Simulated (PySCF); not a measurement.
# SMILES CSc1ccc(B(F)F)n1C, C6H8BF2NS

Geometry (Å), atoms numbered from 1 in this order:
```xyz
19

C     3.236    0.298   -0.739
S     1.917   -0.926   -0.688
C     0.568    0.097   -0.247
C     0.445    1.487   -0.218
C    -0.865    1.758    0.205
C    -1.525    0.549    0.424
B    -2.964    0.378    0.886
F    -3.552   -0.805    1.052
F    -3.710    1.442    1.155
N    -0.610   -0.459    0.143
C    -0.857   -1.880    0.206
H     3.073    1.026   -1.546
H     3.329    0.816    0.226
H     4.159   -0.260   -0.944
H     1.218    2.207   -0.475
H    -1.313    2.740    0.346
H    -1.167   -2.278   -0.773
H     0.061   -2.396    0.522
H    -1.649   -2.083    0.934
```

Level of theory: quadratic response CAM-B3LYP/aug-cc-pVDZ first hyperpolarisability, Taylor convention, gas phase (PySCF). Geometry: PBE0-D3(BJ)/def2-SVP.

Question: Give the tensor of the second harmonic β(−2ω;ω,ω) at 1064 nm in the axes of these coordinates.

Answer: In au, Taylor convention; rows are the first index (the induced dipole):
```csv
,xx,yy,zz,xy,xz,yz
x,+851.9,-125.2,+81.5,-38.8,-254.1,+0.3
y,-48.3,+19.2,+9.1,-103.7,+3.5,+36.1
z,-256.2,+41.8,+9.2,+2.1,+79.3,+11.2
```
Norm of βᵢ = ⅓ Σⱼ (βᵢⱼⱼ + βⱼᵢⱼ + βⱼⱼᵢ): 847.0 au, hyper-Rayleigh value 384.6 au.

The PySCF run behind this (19 atoms in its input) took 1.9 min (wall time) on one thread of AMD EPYC 7R43, with a peak memory of 1.5 GiB. The host was shared with other jobs.
